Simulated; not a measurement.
Results of a calculation; reference values are marked as such.
The mercury ion Hg14+, 66 electrons, occupied as [Kr] 4d10 4f14 5p4 6p2 (not the ground configuration).

Level of theory: scalar-relativistic Kohn-Sham, LDA (Slater exchange, Perdew-Wang correlation), spin-polarised, spherical densities, finite nucleus; open shells are filled with parallel spins first (spin-orbit coupling, left out, can overturn this in heavy ions); Fermi nuclear charge, rms radius 5.4648 fm (a radial shooting solver on a logarithmic mesh with Libxc functionals).

Energy parts (Ry):
total: -39057.5310
kinetic: 43819.1894
electron-nucleus: -95812.5942
Hartree: 13631.3270
exchange-correlation: -695.4532

Orbitals (lengths in bohr, moments of r in powers of bohr; r(max) is where P^2 peaks; r(90%) holds 90 % of the orbital's charge):
| orbital | occ. | eigenvalue (Ry) | <1/r> | r(max) | r(90%) | <r> |
|---|---|---|---|---|---|---|
| 1s up | 1 | -6128.726 | 97.45 | 0.01024 | 0.0304 | 0.01660 |
| 1s down | 1 | -6128.685 | 97.45 | 0.01024 | 0.0304 | 0.01660 |
| 2s up | 1 | -1105.299 | 22.87 | 0.05919 | 0.109 | 0.06997 |
| 2s down | 1 | -1105.275 | 22.87 | 0.05919 | 0.109 | 0.06997 |
| 2p up | 3 | -957.0739 | 20.28 | 0.04907 | 0.103 | 0.06329 |
| 2p down | 3 | -957.0403 | 20.28 | 0.04907 | 0.103 | 0.06329 |
| 3s up | 1 | -279.3733 | 8.481 | 0.1668 | 0.265 | 0.1808 |
| 3s down | 1 | -279.3460 | 8.481 | 0.1668 | 0.265 | 0.1808 |
| 3p up | 3 | -236.5182 | 7.722 | 0.1664 | 0.272 | 0.1821 |
| 3p down | 3 | -236.4882 | 7.722 | 0.1664 | 0.272 | 0.1821 |
| 3d up | 5 | -191.3004 | 7.264 | 0.1353 | 0.256 | 0.1649 |
| 3d down | 5 | -191.2715 | 7.264 | 0.1354 | 0.256 | 0.1649 |
| 4s up | 1 | -78.62459 | 3.652 | 0.3754 | 0.571 | 0.3986 |
| 4s down | 1 | -78.57639 | 3.652 | 0.3754 | 0.571 | 0.3985 |
| 4p up | 3 | -64.51953 | 3.297 | 0.3952 | 0.614 | 0.4241 |
| 4p down | 3 | -64.46565 | 3.298 | 0.3952 | 0.614 | 0.4239 |
| 4d up | 5 | -47.75227 | 2.967 | 0.4016 | 0.663 | 0.4455 |
| 4d down | 5 | -47.68841 | 2.971 | 0.4015 | 0.662 | 0.4449 |
| 4f up | 7 | -29.08152 | 2.590 | 0.3628 | 0.737 | 0.4664 |
| 4f down | 7 | -29.00156 | 2.597 | 0.3625 | 0.733 | 0.4646 |
| 5p up | 3 | -24.79589 | 1.473 | 0.8720 | 1.29 | 0.9150 |
| 5p down | 1 | -24.49753 | 1.478 | 0.8701 | 1.29 | 0.9127 |
| 6p up | 2 | -13.28923 | 0.8257 | 1.656 | 2.26 | 1.639 |
| 6p down | 0 | -12.95178 | 0.8219 | 1.657 | 2.28 | 1.647 |

The highest occupied level is 6p up at -180.81 eV. The spin density at the nucleus is -5.856 e/bohr^3 (1s -7.751, 2s 1.793, 3s 1.778, 4s -1.677). The electron density at the nucleus is 2.486e+06 e/bohr^3 (large components only).

Run time: the calculation behind this took 0.32 s of wall time on one thread (processor not recorded).
